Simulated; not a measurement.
The numbers below are computed, except where a source is named.
Species: the seaborgium ion Sg4+. Configuration: [Xe] 4f14 5d10 5f14 6p6 6d2 7s2 (not the ground configuration). Code: a radial shooting solver on a logarithmic mesh with Libxc functionals. Model: Dirac Kohn-Sham, AM05, spin-unpolarised, spherical densities, finite nucleus; open shells fill j = l - 1/2 first; Fermi nuclear charge, rms radius 5.97 fm (estimated from 0.836 A^(1/3) + 0.57 fm).

Unscreened Slater integrals over Kohn-Sham orbitals (cm^-1). Large and small components are both included. Empty in this configuration: 6s1/2.

integral,value
"F0(7s1/2,7s1/2)",84898
"F0(7s1/2,6d3/2)",94901
"G2(7s1/2,6d3/2)",30220
"F0(7s1/2,5f7/2)",106680
"G3(7s1/2,5f7/2)",6253.5
"F0(7s1/2,6p3/2)",100030
"G1(7s1/2,6p3/2)",15267
"F0(7s1/2,6s1/2)",103930
"G0(7s1/2,6s1/2)",5285.7
"F0(6d3/2,6d3/2)",114910
"F2(6d3/2,6d3/2)",62497
"F0(6d3/2,5f7/2)",140120
"F2(6d3/2,5f7/2)",47012
"G3(6d3/2,5f7/2)",17206
"G5(6d3/2,5f7/2)",13592
"F0(6d3/2,6p3/2)",126650
"F2(6d3/2,6p3/2)",66111
"G1(6d3/2,6p3/2)",79595
"G3(6d3/2,6p3/2)",50299
"F0(6d3/2,6s1/2)",135350
"G2(6d3/2,6s1/2)",39342
"F0(5f7/2,5f7/2)",232980
"F2(5f7/2,5f7/2)",118020
"F4(5f7/2,5f7/2)",78179
"F6(5f7/2,5f7/2)",57865
"F0(5f7/2,6p3/2)",168520
"F2(5f7/2,6p3/2)",68851
"G2(5f7/2,6p3/2)",35125
"G4(5f7/2,6p3/2)",27654
"F0(5f7/2,6s1/2)",201900
"G3(5f7/2,6s1/2)",57675
"F0(6p3/2,6p3/2)",144510
"F2(6p3/2,6p3/2)",79601
"F0(6p3/2,6s1/2)",159830
"G1(6p3/2,6s1/2)",89200
"F0(6s1/2,6s1/2)",185080

Run time: the run behind this took 0.3 s of wall time on one thread (processor not recorded).
